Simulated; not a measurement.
**Question.** Name a neutral molecule of C, F and H with LUMO energy (PBE0/def2-TZVPP) between -0.70 and -0.40 eV and HOMO–LUMO gap (PBE0/def2-TZVPP) between 7.75 and 8.05 eV (PBE0-D4/def2-TZVP geometry).

**Answer.** `FC1=C[C@H](F)[C@H]1F` (-0.52 eV, 7.85 eV); `C=CC(F)F` (-0.50 eV, 7.90 eV); `F[C@@H]1C=C[C@H]1F` (-0.69 eV, 7.78 eV); `C=C(F)C(F)F` (-0.46 eV, 7.77 eV); `F/C=C/C(F)(F)F` (-0.68 eV, 7.91 eV); `F/C=C(\F)C(F)(F)F` (-0.59 eV, 7.77 eV). Other molecules can fit too; these were computed, each in one conformer that needn't be the lowest.

Wall-clock times of runs on species here: PBE0-D4/def2-TZVP vibrational analysis (6 runs), 76 s to 2.3 min each. They ran on 2 to 8 threads of various Arm Neoverse and Intel Xeon processors (where recorded), plus one NVIDIA H100 GPU for one of the runs. Some shared hosts and GPUs; development build.
